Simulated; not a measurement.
Values are calculated unless marked as measured or tabulated.
Br+, 34 electrons, occupied as [Ar] 3d10 4s2 4p4 (the NIST ground configuration). Level of theory: Dirac Kohn-Sham, AM05, spin-unpolarised, spherical densities, point nucleus; open shells fill j = l - 1/2 first (a radial shooting solver on a logarithmic mesh with Libxc functionals).

Spin-orbit splittings of the eigenvalues, e(l+1/2) - e(l-1/2), with zeta = 2 splitting/(2l+1) and mean radii in bohr:

2p: occ. 6; splitting (eV) 47.39; zeta (eV) 31.59; <r> j=l-1/2 0.1629; <r> j=l+1/2 0.1668
3p: occ. 6; splitting (eV) 6.837; zeta (eV) 4.558; <r> j=l-1/2 0.5574; <r> j=l+1/2 0.5680
3d: occ. 10; splitting (eV) 1.088; zeta (eV) 0.4350; <r> j=l-1/2 0.5876; <r> j=l+1/2 0.5917
4p: occ. 4; splitting (eV) 0.5758; zeta (eV) 0.3839; <r> j=l-1/2 1.934; <r> j=l+1/2 1.971

Timing: the calculation behind this needed 0.1 s on one thread (processor not recorded).
